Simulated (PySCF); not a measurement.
Po²⁺: ionisation energy

Po²⁺ [Xe] 4f14 5d10 6s2 6p2 (3P) → Po³⁺ [Xe] 4f14 5d10 6s2 6p1 (2P), as a difference of total energies. Calculation: PySCF 2.14, in aug-cc-pVQZ-PP with one added diffuse shell each of s, p, d, f, g type with ECP60MDF (8s8p6d4f3g, 117 functions); scalar relativity through the core potential. Correlated levels: valence: 5s2 5p6 5d10 frozen. The calculations carry no spin-orbit coupling.

| method | ionisation energy (eV) |
| --- | --- |
| UHF | 25.603 |
| PBE | 26.116 |
| PBE0 | 26.182 |
| r2SCAN | 26.272 |
| wB97M-V | 26.063 |
| CAM-B3LYP | 26.245 |
| MP2 (valence) | 25.919 |
| SCS-MP2 (valence) | 25.862 |

Q: Estimate what B2PLYP gives.

A: 26.048 eV, closest to wB97M-V among the rows shown.

Q: Estimate what LDA gives.

A: 26.360 eV, closest to r2SCAN among the rows shown.

Spin-orbit coupling is strong in these open shells (close to jj coupling). The scalar numbers leave it out and a first-order estimate fails, so it can dominate the gap to the real levels.

Errors of the correlated levels include the incompleteness of this basis and the frozen core.

For comparison: 27.3 ± 0.7 eV (semi-empirical (NIST evaluation); NIST Atomic Spectra Database, ionization energies).
